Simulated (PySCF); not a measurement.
One of the candidates below gave these computed data.

All candidates are C4H9ClSi.

| technique | computed result |
| --- | --- |
| Polarisability | 92.0 au [CAM-B3LYP/def2-SVPD] |
| UV, first state | lowest singlet excitation: 6.49 eV (191 nm, f = 0.320) [TDDFT CAM-B3LYP/def2-SVPD] |
| Rotational structure | rotational constants A, B, C: 3.232, 1.253, 1.012 GHz [PBE0-D3(BJ)/def2-SVP] |
| Dipole | 1.57 D [CAM-B3LYP/def2-SVPD] |

Gas-phase values; electronic properties from PySCF, density fitting. Levels stand in brackets. The structure is a single PBE0-D3(BJ)/def2-SVP conformer in the gas phase; no vibrational or solvent corrections.

Problem. Which candidate is it?
A. `[SiH3][C@H]1C[C@H](Cl)C1`
B. `C=C(C[SiH3])CCl`
C. `Cl[SiH2]C1CCC1`

Solution. B. It is `C=C(C[SiH3])CCl`. Numbering: `[CH2:1]=[C:2]([CH2:3][SiH3:4])[CH2:5][Cl:6]`. Its formula, C4H9ClSi, gives 1 degree of unsaturation: 0 rings and 1 π bond in the structure found. The optimised geometry has point group C1 and is an asymmetric top.

The others, at the same levels:
- `[SiH3][C@H]1C[C@H](Cl)C1` fails: its computed lowest singlet excitation is 7.33 eV (169 nm, f = 0.002) (against 6.49 eV), static isotropic polarisability is 87.6 au (against 92.0 au) and rotational constant A is 6.998 GHz (against 3.232 GHz).
- `Cl[SiH2]C1CCC1` fails: its computed lowest singlet excitation is 7.10 eV (175 nm, f = 0.007) (against 6.49 eV), static isotropic polarisability is 85.3 au (against 92.0 au) and rotational constant A is 5.646 GHz (against 3.232 GHz).

Each candidate is one conformer, not necessarily the lowest. The conformers computed, where there is a choice (atom-mapped SMILES and torsion angles):
- `[CH2:1]=[C:2]([CH2:3][SiH3:4])[CH2:5][Cl:6]`: C1–C2–C3–Si4 -96°, C1–C2–C5–Cl6 -121°
- `[Cl:1][SiH2:2][CH:3]1[CH2:4][CH2:5][CH2:6]1`: Cl1–Si2–C3–C4 -168°

Wall time of the runs with 15 atoms in the input: TDDFT CAM-B3LYP/def2-SVPD (3 runs), 28 to 96 s each; PBE0-D3(BJ)/def2-SVP geometry optimisation (3 runs), 70 s to 2.5 min each. They ran on one thread of AMD EPYC 9R14 (where recorded). This isn't a like-for-like benchmark. Some hosts were shared with other jobs, which can slow a run.
